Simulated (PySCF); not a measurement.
**Bk⁵⁸⁺: ionisation energy**

Bk⁵⁸⁺ [Kr] 4d3 (4F) → Bk⁵⁹⁺ [Kr] 4d2 (3F), as a difference of total energies. Computed with PySCF 2.14 in an even-tempered Gaussian basis (18 s from 8.6 bohr⁻², ratio 2.5; 14 p from 11 bohr⁻², ratio 2.5; 8 d from 11 bohr⁻², ratio 2.5; 4 f from 47 bohr⁻², ratio 2.7; 3 g from 71 bohr⁻², ratio 2.7), with scalar relativity by spin-free X2C-1e. The calculations carry no spin-orbit coupling.

| method | ionisation energy (eV) |
| --- | --- |
| UHF | 3672.1 |
| BHandHLYP | 3673.6 |
| r2SCAN0 | 3674.2 |

Spin-orbit coupling is strong in these open shells (close to jj coupling). The scalar numbers leave it out and a first-order estimate fails, so it can dominate the gap to the real levels.

Breit and QED terms and the two-electron picture change are absent.

For comparison: 3709 ± 6 eV (theoretical estimate listed by NIST; NIST Atomic Spectra Database, ionization energies).
